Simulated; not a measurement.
Cost and result for the atomization energy of C2H5FSSi, SMILES `F/C=C(\[SiH3])S` (10 atoms, 9 bonds).

Z-matrix (Å, degrees):
```
Si
C 1 1.878
H 1 1.483 2 110.2
H 1 1.483 2 110.2 3 -121.3
H 1 1.485 2 107.2 3 119.3
C 2 1.325 1 120.3 3 62.3
S 2 1.753 1 116.1 3 -117.6
F 6 1.344 2 120.5 1 -0.0
H 6 1.085 2 127.5 1 -180.0
H 7 1.346 2 98.1 1 179.2
```

Total charge 0; spin multiplicity 1. The structure was optimised at the PBE0-D4/def2-TZVP level. It is one conformer, not always the lowest. Program: an electronic-structure code. All runs use 4 threads of an Arm Neoverse V2 on a shared host. Times are those of one run each, without the atoms' runs, and a repeat can differ threefold. Electronic energies, without spin–orbit coupling; frozen cores. CCSD(T)/CBS adds CCSD(T) − MP2 in def2-TZVPP to the MP2 limit, and its time is that of the two runs behind it. T1 = 0.013; the RHF reference is unstable towards UHF. B3LYP takes the VWN-RPA correlation (the form of Gaussian; ORCA's B3LYP/G).

CCSD(T)/CBS is a level of theory with its own doubt, some kJ/mol a heavy atom from the limit and from the frozen cores, so smaller differences don't rank the functionals.

```tsv
level	functions	wall time
PBE-D4/def2-TZVPP (with forces)	247	1.9 s
PBE0-D4/def2-TZVPP	247	2.6 s
B3LYP-D4/def2-TZVPP (with forces)	247	3.8 s
r2SCAN-D4/def2-TZVPP (with forces)	247	3.9 s
B2PLYP/def2-TZVPP	247	4.3 s
ωB97X-V/def2-TZVPP	247	6 s
ωB97M-V/def2-TZVPP (with forces)	247	9 s
MP2/def2-QZVPP	461	17 s
CCSD(T)/def2-TZVPP	247	100 s
CCSD(T)/CBS(def2)	–	120 s
```

What atomization energy does each give, and how far from CCSD(T)/CBS? (Estimate.)

The calculation gave: 
```csv
level,atomization (kJ/mol),difference from CCSD(T)/CBS,per bond
PBE-D4/def2-TZVPP (with forces),3605.0,87.2,9.7
PBE0-D4/def2-TZVPP,3529.2,11.4,1.3
B3LYP-D4/def2-TZVPP (with forces),3517.4,-0.4,-0.1
r2SCAN-D4/def2-TZVPP (with forces),3537.8,20.0,2.2
B2PLYP/def2-TZVPP,3473.5,-44.3,-4.9
ωB97X-V/def2-TZVPP,3538.6,20.8,2.3
ωB97M-V/def2-TZVPP (with forces),3536.5,18.7,2.1
MP2/def2-QZVPP,3537.7,19.9,2.2
CCSD(T)/def2-TZVPP,3419.6,-98.2,-10.9
CCSD(T)/CBS(def2),3517.8,0.0,0.0
```

The D4 term adds +38.7 kJ/mol with B3LYP and +20.2 kJ/mol with PBE0; it sums over pairs of atoms, weighted by their polarisabilities, and B3LYP, whose exchange is more repulsive, gets the larger term. From PBE to PBE0 (25 % exact exchange), in def2-TZVPP and without D4, the atomization energy moves by −72.1 kJ/mol: exact exchange takes away binding that semilocal exchange gives to molecules. In def2-TZVPP, CCSD(T) changes the Hartree–Fock value by +902.4 kJ/mol (the triples alone add +63.1 kJ/mol) and MP2 changes it by +962.4 kJ/mol; breaking electron pairs costs correlation energy, which Hartree–Fock lacks.
